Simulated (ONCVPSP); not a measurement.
**Ho (Z = 67) ONCV: all-electron and pseudo phase curves**

```json
{
  "Element": "Ho",
  "Generator": "ONCVPSP 4.0.1",
  "Type": "optimised norm-conserving Vanderbilt (ONCV)",
  "Functional": "PBE",
  "Relativity": "scalar-relativistic",
  "Frozen core": "[Kr] 4d10 5s2",
  "Valence charge": "19",
  "Reference configuration": "4f10 5p6 5d1 6s2",
  "Partial waves": "6s: rc 2.75 bohr, ncon 4, nbas 7, qcut 2 1/bohr, 2 projectors, debl 1.9 Ha; 5p: rc 2.15 bohr, ncon 3, nbas 7, qcut 7.6 1/bohr, 2 projectors, debl 1.2 Ha; 5d: rc 3.20 bohr, ncon 3, nbas 8, qcut 5.5 1/bohr, 2 projectors, debl 1.3 Ha; 4f: rc 0.90 bohr, ncon 4, nbas 8, qcut 16.1 1/bohr, 2 projectors, debl 3.9 Ha",
  "Local potential": "polynomial inside 0.75 bohr (lpopt 2, dvloc0 -1 Ha)",
  "Core correction": "none"
}
```

The phase is arctan(r·R′/R) of the radial function R(r), unwrapped; energies in Ha, scanned from -3 to 5 Ha. A pole is an energy at which the radial function vanishes at the test radius. The pseudo phase is shifted by a multiple of π to meet the all-electron one at the reference energy, and phase errors are pseudo minus all-electron; the curves can meet again beyond the range given. Levels narrower than the energy grid can be missing from the lists of poles.

A narrow feature of the pseudo curve, probably an extra level, lies near 0.02 Ha in the s channel; the grid steps over it, so the window and error are not given (n/a).

Problem. For each channel, where are the poles, and over which energies does the pseudopotential scatter like the atom?

Solution.

| channel | radius (bohr) | reference energy (Ha) | poles, all-electron | poles, pseudo | unbroken range about the reference energy with phases within 0.05 rad | phase error 1 Ha above the reference energy (rad) |
| --- | --- | --- | --- | --- | --- | --- |
| s | 2.79 | -0.16 | -1.98, 1.31 | 1.31, 4.54 | n/a | n/a |
| p | 2.18 | -1.07 | -0.68, 4.70 | -0.68, 2.91, 4.89 | below 2.7 | -0.000 |
| d | 3.24 | -0.08 | 0.14, 2.20 | 0.14, 2.20, 2.64 | below 2.5 | +0.001 |
| f | 0.91 | -0.34 | 2.13 | 2.13 | the whole range | +0.000 |

Note: ghosts flagged at negative energy: s at -272.9 eV; GHOST(+) flagged for s at 1.37 eV, d at 70.4 eV, p at 82.1 eV. A true bound ghost makes a file unfit for plane-wave use.

Phases in the s channel:

```json
{"E (Ha)": "-2.98", "all-electron": "1.374", "pseudo": "-1.757"}
{"E (Ha)": "-2.54", "all-electron": "1.340", "pseudo": "-1.779"}
{"E (Ha)": "-2.10", "all-electron": "1.149", "pseudo": "-1.809"}
{"E (Ha)": "-1.66", "all-electron": "-1.815", "pseudo": "-1.856"}
{"E (Ha)": "-1.22", "all-electron": "-1.916", "pseudo": "-1.938"}
{"E (Ha)": "-0.78", "all-electron": "-2.107", "pseudo": "-2.125"}
{"E (Ha)": "-0.34", "all-electron": "-2.805", "pseudo": "-2.814"}
{"E (Ha)": "0.10", "all-electron": "-4.137", "pseudo": "-4.093"}
{"E (Ha)": "0.54", "all-electron": "-4.512", "pseudo": "-4.508"}
{"E (Ha)": "0.98", "all-electron": "-4.649", "pseudo": "-4.648"}
{"E (Ha)": "1.42", "all-electron": "-4.731", "pseudo": "-4.731"}
{"E (Ha)": "1.86", "all-electron": "-4.805", "pseudo": "-4.805"}
{"E (Ha)": "2.30", "all-electron": "-4.906", "pseudo": "-4.908"}
{"E (Ha)": "2.74", "all-electron": "-5.155", "pseudo": "-5.197"}
{"E (Ha)": "3.18", "all-electron": "-6.566", "pseudo": "-7.025"}
{"E (Ha)": "3.62", "all-electron": "-7.504", "pseudo": "-7.639"}
{"E (Ha)": "4.06", "all-electron": "-7.681", "pseudo": "-7.774"}
{"E (Ha)": "4.50", "all-electron": "-7.755", "pseudo": "-7.848"}
{"E (Ha)": "4.94", "all-electron": "-7.799", "pseudo": "-7.915"}
```

The ONCVPSP run behind this took 4.7 s of wall time on one thread (processor not recorded).
